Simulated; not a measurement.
Np XLV, configuration [Kr] 4d10 4f3. Calculated with a radial shooting solver on a logarithmic mesh with Libxc functionals: scalar-relativistic Kohn-Sham, LDA (Slater exchange, VWN5 correlation), spin-polarised, spherical densities, finite nucleus; open shells are filled with parallel spins first (spin-orbit coupling, left out, can overturn this in heavy ions); Fermi nuclear charge, rms radius 5.7436 fm.

Unscreened Slater integrals over Kohn-Sham orbitals (cm^-1). They are taken over the spin-up orbitals.

\begin{tabular}{lr}
integral & value \\ \hline
F0(4f,4f) & 668270 \\
F2(4f,4f) & 358440 \\
F4(4f,4f) & 235100 \\
F6(4f,4f) & 172420 \\
F0(4f,4d) & 634560 \\
F2(4f,4d) & 316040 \\
F4(4f,4d) & 205180 \\
G1(4f,4d) & 320330 \\
G3(4f,4d) & 222420 \\
G5(4f,4d) & 163870 \\
F0(4f,4p) & 636060 \\
F2(4f,4p) & 320870 \\
G2(4f,4p) & 252400 \\
G4(4f,4p) & 185960 \\
F0(4f,4s) & 656960 \\
G3(4f,4s) & 233020 \\
F0(4d,4d) & 616430 \\
F2(4d,4d) & 313820 \\
F4(4d,4d) & 213510 \\
F0(4d,4p) & 617050 \\
F2(4d,4p) & 315760 \\
G1(4d,4p) & 393670 \\
G3(4d,4p) & 251740 \\
F0(4d,4s) & 634220 \\
G2(4d,4s) & 316010 \\
F0(4p,4p) & 619380 \\
F2(4p,4p) & 322070 \\
F0(4p,4s) & 636270 \\
G1(4p,4s) & 425720 \\
F0(4s,4s) & 655450 \\
\end{tabular}

Derived for the open shells (J is the average intra-shell exchange parameter used in DFT+U). 4f: F4/F2 = 0.656, F6/F2 = 0.481, J = (286 F2 + 195 F4 + 250 F6)/6435 = 29750 cm^-1.

The run behind this took 0.21 s of wall time on one thread (processor not recorded).
